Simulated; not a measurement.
Values are calculated unless marked as measured or tabulated.
The meitnerium ion Mt17+, configuration [Hg] 5f(5/2: 5, 7/2: 5) 6p(1/2: 2, 3/2: 0) (not the ground configuration). Code: a radial shooting solver on a logarithmic mesh with Libxc functionals. Model: Dirac Kohn-Sham, PBE, spin-unpolarised, spherical densities, finite nucleus; Fermi nuclear charge, rms radius 6.02 fm (estimated from 0.836 A^(1/3) + 0.57 fm).

Normalised radial functions P(r) = r R(r) (large component), r in bohr:

r,5d5/2,5f5/2
0.00108,0.0000,0.0000
0.001429,0.0001,0.0000
0.00189,0.0002,0.0000
0.002521,0.0005,0.0000
0.003336,0.0011,0.0000
0.004413,0.0025,0.0000
0.005839,0.0053,0.0001
0.007788,0.0114,0.0003
0.01031,0.0234,0.0007
0.01363,0.0468,0.0018
0.01819,0.0915,0.0048
0.02406,0.1669,0.0118
0.03184,0.2839,0.0282
0.04212,0.4388,0.0641
0.05618,0.5948,0.1387
0.07434,0.6412,0.2680
0.09836,0.4445,0.4597
0.1301,-0.0550,0.6721
0.1736,-0.6720,0.7829
0.2297,-0.8768,0.6065
0.3039,-0.3140,0.0592
0.4021,0.7408,-0.6937
0.5363,1.4690,-1.2649
0.7096,1.3292,-1.3035
0.9388,0.7165,-0.9075
1.252,0.2173,-0.4082
1.657,0.0354,-0.1126
2.192,0.0025,-0.0158
2.9,0.0001,-0.0009

5d5/2: eigenvalue -549.23 eV, 2 radial nodes at r = 0.127, 0.332 bohr, <r> = 0.620 bohr, 90 % of the charge inside 0.888 bohr. 5f5/2: eigenvalue -374.55 eV, 1 radial node at r = 0.311 bohr, <r> = 0.696 bohr, 90 % of the charge inside 1.03 bohr.

The calculation behind this took 0.23 s on one thread (processor not recorded).
